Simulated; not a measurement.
Input (SVWN5/def2-TZVP):

Input:
```yaml
crystal:
  periodic: [false, false, false]
  atoms:
    - {symbol: B, position_ang: [-0.00000000, -0.00000000, -0.78099334]}
    - {symbol: F, position_ang: [0.00000000, 0.00000000, 0.43388519]}
basis:
  gaussian:
    orbitals: def2-TZVP
hamiltonian:
  xc: {name: SVWN5}
total_charge: 1
magnetization: {spin_polarized: true, initial_magnetization: 1}
relax: {f_tol: 0.003, max_steps: 100}
```

Output:

```
Functional definition: SVWN5
integrals: 0.01 GiB planned
325 factors; their error is unknown
mean field: 0.11 GiB planned
mean field evaluation 1: about -3342.0550 eV, gradient 7.7e1 eV
mean field evaluation 2: about -3160.7889 eV, gradient 1.9e2 eV
mean field evaluation 4: about -3357.6368 eV, gradient 4.9e0 eV
mean field evaluation 8: about -3357.7164 eV, gradient 2.0e-2 eV
mean field -3357.71639619 eV, -123.3938016181 hartree, gradient 1.1e-5 eV, S^2 0.753889; 0 other end points of the search recorded, 0 dependent functions left out
the calculation of the forces begins
reference -3357.71641722 eV, -123.3938023909 hartree; 7, 6 occupied and 55, 56 virtual orbitals, 325 factors
relax step   1: F+E_penalty+E_count = -3357.71639619 eV  Δ(F+E_penalty+E_count) = +0.000e0 eV  max|allowed force component| = 6.570e-2 eV/Å  Δτ_max = 0.0000 Å  (23 SCF iters, accepted)
these checks for a lower state are left out or cut short: starts, cluster_reference, orbital_swaps, neighbouring_geometries, increment
integrals: 0.01 GiB planned
325 factors; their error is unknown
mean field: 0.11 GiB planned
mean field evaluation 16: about -3357.7164 eV, gradient 4.8e-2 eV
mean field -3357.71642371 eV, -123.3938026295 hartree, gradient 3.5e-5 eV, S^2 0.753884; 0 other end points of the search recorded, 0 dependent functions left out
the calculation of the forces begins
reference -3357.71644475 eV, -123.3938034024 hartree; 7, 6 occupied and 55, 56 virtual orbitals, 325 factors
relax step   2: F+E_penalty+E_count = -3357.71642371 eV  Δ(F+E_penalty+E_count) = -2.752e-5 eV  max|allowed force component| = 1.835e-2 eV/Å  Δτ_max = 0.0003 Å  (18 SCF iters, accepted)
these checks for a lower state are left out or cut short: starts, cluster_reference, orbital_swaps, neighbouring_geometries, increment
integrals: 0.01 GiB planned
325 factors; their error is unknown
mean field: 0.11 GiB planned
mean field -3357.71642603 eV, -123.3938027148 hartree, gradient 2.5e-5 eV, S^2 0.753882; 0 other end points of the search recorded, 0 dependent functions left out
the calculation of the forces begins
reference -3357.71644707 eV, -123.3938034879 hartree; 7, 6 occupied and 55, 56 virtual orbitals, 325 factors
relax step   3: F+E_penalty+E_count = -3357.71642603 eV  Δ(F+E_penalty+E_count) = -2.323e-6 eV  max|allowed force component| = 3.593e-5 eV/Å  Δτ_max = 0.0001 Å  (17 SCF iters, accepted)
integrals: 0.01 GiB planned
325 factors; their error is unknown
mean field: 0.11 GiB planned
mean field evaluation 32: about -3357.7179 eV, gradient 9.8e-2 eV
mean field -3357.71642603 eV, -123.3938027148 hartree, gradient 2.5e-5 eV, S^2 0.753882; 1 other end points of the search recorded, 0 dependent functions left out
the calculation of the forces begins
reference -3357.71644707 eV, -123.3938034879 hartree; 7, 6 occupied and 55, 56 virtual orbitals, 325 factors
Total energy: -3357.71644707 eV, -123.3938034879 hartree
Atom 0 at     0.000000    -0.000000    -0.780539 Å, force    -0.000000    -0.000000    -0.000036 eV/Å
Atom 1 at    -0.000000     0.000000     0.433431 Å, force     0.000000     0.000000     0.000036 eV/Å
Dipole moment:    -0.000000     0.000000    -0.688744 e Å
```
